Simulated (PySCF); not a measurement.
Compound: C₂H₈Ge₂Si.
Cartesian coordinates in Å at the GFN2-xTB level; atoms count from 1:
```xyz
13
C2H8Ge2Si angstrom
C      3.013    1.063   -0.325
C      2.281    0.116   -0.449
Ge     1.058   -1.335   -0.583
Ge    -1.036   -0.807    0.460
Si    -2.093    1.222   -0.063
H      3.671    1.880   -0.226
H      0.975   -1.621   -2.066
H      1.801   -2.516   -0.004
H     -1.934   -2.006    0.222
H     -0.790   -0.959    1.949
H     -3.291    1.396    0.758
H     -1.178    2.337    0.183
H     -2.480    1.233   -1.474
```

Vertical excitations from PySCF (density fitting, frozen core in the response, grid level 2 and gas phase unless stated; continuum runs use non-equilibrium linear response for the excitations) on a GFN2-xTB geometry. Reference run:

| settings | S1, eV (f) | S2, eV (f) | S3, eV (f) | S4, eV (f) | S5, eV (f) | S6, eV (f) | T1, eV (Tamm–Dancoff) | mean α (au) |
| --- | --- | --- | --- | --- | --- | --- | --- | --- |
| wB97X-D/def2-SVPD, full TDDFT, 8 singlets | 6.24 (0.005) | 6.46 (0.025) | 6.47 (0.021) | 6.88 (0.254) | 7.21 (0.007) | 7.32 (0.031) | 5.23 | 116.0 |

Problem. What do these settings give: (1) PBE0/def2-SVPD, fitting basis def2-universal-jkfit, level shift 0.3 Eh, TDA, 6 singlets; (2) PBE0/def2-SVPD, IEF-PCM dimethylsulfoxide, full TDDFT, 12 singlets; (3) PW91/pcSseg-1, start guess sap, full TDDFT, 12 singlets?

Solution. 
```tsv
settings	S1, eV (f)	S2, eV (f)	S3, eV (f)	S4, eV (f)	S5, eV (f)	S6, eV (f)	T1, eV (Tamm–Dancoff)	mean α (au)
PBE0/def2-SVPD, fitting basis def2-universal-jkfit, level shift 0.3 Eh, TDA, 6 singlets	6.14 (0.019)	6.29 (0.042)	6.36 (0.063)	6.55 (0.082)	6.77 (0.008)	6.90 (0.004)	5.02	116.9
PBE0/def2-SVPD, IEF-PCM dimethylsulfoxide, full TDDFT, 12 singlets	6.21 (0.058)	6.37 (0.173)	6.41 (0.056)	6.59 (0.155)	6.91 (0.029)	6.99 (0.201)	5.10	163.8
PW91/pcSseg-1, start guess sap, full TDDFT, 12 singlets	5.59 (0.006)	5.60 (0.071)	6.03 (0.006)	6.11 (0.016)	6.17 (0.004)	6.33 (0.016)	–	110.9
```

(1) S1 moves by -0.10 eV; functional and response scheme change together, so the shift can't be laid on one. (2) S1 moves by -0.03 eV; functional and environment change together, so the shift can't be laid on one. (3) S1 moves by -0.65 eV; functional and basis change together, so the shift can't be laid on one. States are counted by energy in each run and needn't keep their character from row to row.

Problem. Give the leading configurations of S1 (H = HOMO, L = LUMO) and the HOMO–LUMO gap of each run.

Solution. 
```
                                                                               settings            S1 configurations (weight)  S1 (eV)  orbital gap (eV)  S1 − gap (eV)
                                              wB97X-D/def2-SVPD, full TDDFT, 8 singlets  H→L+2 0.14, H→L+4 0.13, H−1→L+1 0.08     6.24             10.65          -4.41
PBE0/def2-SVPD, fitting basis def2-universal-jkfit, level shift 0.3 Eh, TDA, 6 singlets      H−1→L 0.20, H→L 0.17, H→L+2 0.11     6.14              7.25          -1.11
                     PBE0/def2-SVPD, IEF-PCM dimethylsulfoxide, full TDDFT, 12 singlets      H→L 0.26, H→L+2 0.22, H−1→L 0.12     6.21              7.36          -1.15
                                PW91/pcSseg-1, start guess sap, full TDDFT, 12 singlets                  H−1→L 0.87, H→L 0.10     5.59              5.39          +0.20
```

Geometry: GFN2-xTB, one conformer. Relativistic effects, spin–orbit coupling among them, are left out although an element past zinc is present.

The pairwise dispersion term of wB97X-D wasn't added to the energies; at a given geometry it leaves orbitals and properties as they are.

Cost: 4 timed runs behind this (inputs of 13 atoms) took 34 to 57 s of wall time each, on one thread of Arm Neoverse V1 or Arm Neoverse V2. For example: TDDFT PW91/pcSseg-1, 34 s; TDDFT PBE0/def2-SVPD, 48 s; TDDFT wB97X-D/def2-SVPD, 57 s. Each time covers all that its run computed. The hosts were shared, so the times are rough.
